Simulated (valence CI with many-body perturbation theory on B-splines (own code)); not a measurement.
# Ts LXXXV in brief

Level of theory: relativistic CI+MBPT: five valence electrons over a frozen Dirac-Fock core [Ar] 3d10, radial functions for each j: 9 s, 9 p, 8 d, 6 f, 3 g, 1 h, with the one-electron correlation potential Σ1 (screened to all orders), the two-electron term Σ2, the three-electron term Σ3, Breit, model QED; selected single and double excitations, second order for the rest, scaled by the run's own slope (own B-spline code, finite nucleus).

The last digits are not significant, and no measured levels were compared; by estimate large intervals hold to a few tenths of a per cent, small ones and those within an open d or f shell to about a per cent. Among the levels kept, up to 760 cm⁻¹ of a level comes from second order outside the variational space, and about a tenth of that is noise between levels of different J, which matters for small intervals. The start configuration was taken from a lighter ion of the sequence.

Levels are named by their leading jj configuration (3d3/2^4 stands for four electrons in 3d with j = 3/2), which in mixed levels can hold well under half, so a name can repeat and another be missing.

Rates and lifetimes use the calculated energies. Strong lines usually hold to 10 to 20 %, long lifetimes can be off by a factor of two.

**Question.** What is the ground level?

**Answer.** (4s^2 4p1/2^2 4p3/2) J=3/2, composition 50 % 4s²4p³ ²P° + 28 % 4s²4p³ ²D° + 23 % 4s²4p³ ⁴S°, g = 1.322.

**Question.** Among levels below 15116 × 10³ cm⁻¹, which E1 lines absorb most strongly from the ground level?

**Answer.** to (4s^2 4p1/2 4p3/2 4d3/2) J=5/2 at 0.7818 nm, f = 1.04; to (4s^2 4p1/2 4p3/2 4d3/2) J=3/2 at 0.7798 nm, f = 1.01; to (4s 4p1/2^2 4p3/2^2) J=3/2 at 0.8348 nm, f = 0.478.

**Question.** What are the static dipole polarisabilities of the lowest levels?

**Answer.** (4s^2 4p1/2^2 4p3/2) J=3/2 0.00228 (tensor 4.5e-05) bohr³, of which the core gives 0.000223.

**Question.** How well does LS coupling describe the low levels?

**Answer.** Among the lowest 20 levels the leading LS term, summed over configurations, holds 55 % on average. For single configurations the figures are 55 % in LS and 98 % in jj coupling. Terms mix most in the J = 5/2 level at 4397.3 × 10³ cm⁻¹, where the leading one holds 37 %.

**Question.** What is the ionisation energy?

**Answer.** 7410.7 eV.

**Question.** Name the longest-lived excited levels whose lifetime is computed, and their main decay.

**Answer.** (4s^2 4p1/2 4p3/2 4d5/2) J=9/2 at 14262 × 10³ cm⁻¹ lives 185 ps, mostly by E2 to (4s^2 4p1/2^2 4d5/2) J=5/2.

**Question.** Where does the other parity begin?

**Answer.** At (4s^2 4p1/2^2 4d3/2) J=3/2, 2577.3 × 10³ cm⁻¹.

Cost: the run behind this needed 63 s of wall time on one thread of Arm Neoverse V1. The host was shared with other jobs.
